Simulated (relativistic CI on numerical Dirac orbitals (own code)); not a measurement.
Radial Dirac CI calculation of Lr³⁺.

Command:

```sh
python run_levels.py task.json out
```

Input:

```
atom Lr  Z=103  charge=3  electrons=100
nucleus A=266  rms_radius_fm=5.9465
hamiltonian dirac-coulomb  breit=on  qed=on  c_scale=1
orbitals kli  potential=per-configuration
slater_scale 1
correlation none
mixing on
grid step=0.0125 r_max=80.9
scf mixing=0.4 start=green max_iterations=150 tolerance=2e-08 node_fill=0.05
configurations
  [Rn] 5f14
  [Rn] 5f13 7s
  [Rn] 5f13 6d
end
```

Output:

```
SCF 1: [Rn] 5f14
 iter      energy (Ha)   residual   last orbital (Ha)
    1    -37618.461729   3.78e+00     -4.62827
    2    -37698.712451   1.34e+00     -2.73457
    3    -37704.413559   4.69e-01     -2.27817
    4    -37705.292401   2.08e-01     -2.28747
    5    -37705.454160   2.75e-02     -2.19285
    6    -37705.456432   6.79e-03     -2.18034
    7    -37705.458068   2.35e-03     -2.18347
    8    -37705.458631   2.00e-04     -2.18520
    9    -37705.458595   3.23e-05     -2.18502
   10    -37705.458602   4.33e-06     -2.18504
   11    -37705.458600   5.78e-07     -2.18504
   12    -37705.458601   6.59e-08     -2.18504
   13    -37705.458601   2.35e-09     -2.18504
SCF 2: [Rn] 5f13 7s
 iter      energy (Ha)   residual   last orbital (Ha)
    1    -37623.270271   3.67e+00     -1.97561
    2    -37698.127960   1.36e+00     -1.34137
    3    -37704.057232   4.53e-01     -1.16457
    4    -37704.808396   2.65e-01     -1.14802
    5    -37705.002067   7.17e-02     -1.12239
    6    -37704.998578   2.39e-02     -1.11051
    7    -37705.005052   4.60e-03     -1.11263
    8    -37705.006806   2.07e-03     -1.11330
    9    -37705.006347   6.32e-05     -1.11300
   10    -37705.006330   2.04e-05     -1.11298
   11    -37705.006334   7.65e-07     -1.11299
   12    -37705.006333   3.04e-07     -1.11299
   13    -37705.006334   3.10e-09     -1.11299
SCF 3: [Rn] 5f13 6d
 iter      energy (Ha)   residual   last orbital (Ha)
    1    -37621.916525   3.68e+00     -2.67679
    2    -37698.117328   1.35e+00     -1.43859
    3    -37704.014582   4.57e-01     -1.14904
    4    -37704.768520   2.70e-01     -1.14239
    5    -37704.976608   7.52e-02     -1.09736
    6    -37704.975685   2.34e-02     -1.07645
    7    -37704.982585   1.63e-03     -1.08120
    8    -37704.983600   2.61e-03     -1.08213
    9    -37704.983065   1.37e-04     -1.08151
   10    -37704.983039   9.76e-06     -1.08147
   11    -37704.983037   9.10e-07     -1.08147
   12    -37704.983036   4.51e-07     -1.08147
   13    -37704.983036   1.08e-08     -1.08147
orbital energies (Ha): 5p3/2 -11.9369  5d3/2 -7.3967  5d5/2 -6.7720  6s -3.8368  6p1/2 -2.8785  6p3/2 -2.1850  5f5/2 -1.7382  5f7/2 -1.6419
configuration averages (Ha): Dirac-Coulomb, Breit, QED
  5f14                        -37705.458601   57.319101   41.200887
  5f13 7s                     -37705.006334   57.324767   41.203747
  5f13 6d                     -37704.983036   57.323868   41.202114
levels: no., configuration, term, J, E (cm-1), weight
   1 5f14                   1S   0                0.0  1.00
   2 5f13 6d                3P*  2            83933.8  0.85
   3 5f13 6d                3H*  5            89465.3  0.54
   4 5f13 7s                3F*  4            90946.1  0.87
   5 5f13 7s                1F*  3            91409.2  0.34
   6 5f13 6d                3D*  3            94067.0  0.46
   7 5f13 6d                3H*  6            95298.8  1.00
   8 5f13 6d                3G*  4            95770.6  0.38
   9 5f13 6d                1D*  2            97675.7  0.53
  10 5f13 6d                3P*  1            97974.0  0.77
  11 5f13 6d                3F*  4           101868.1  0.55
  12 5f13 6d                1F*  3           102468.3  0.40
  13 5f13 6d                3G*  5           103023.8  0.85
  14 5f13 6d                3H*  4           109909.8  0.79
lowest total energy -37606.938613 Ha
end: converged
```

With so few configurations and no correlation, terms lie too far apart (by 10 to 50 % or more near neutrality), their order can be wrong, and levels of other configurations are missing. Levels that differ in their count of f electrons can be misplaced by tens of thousands of cm⁻¹.
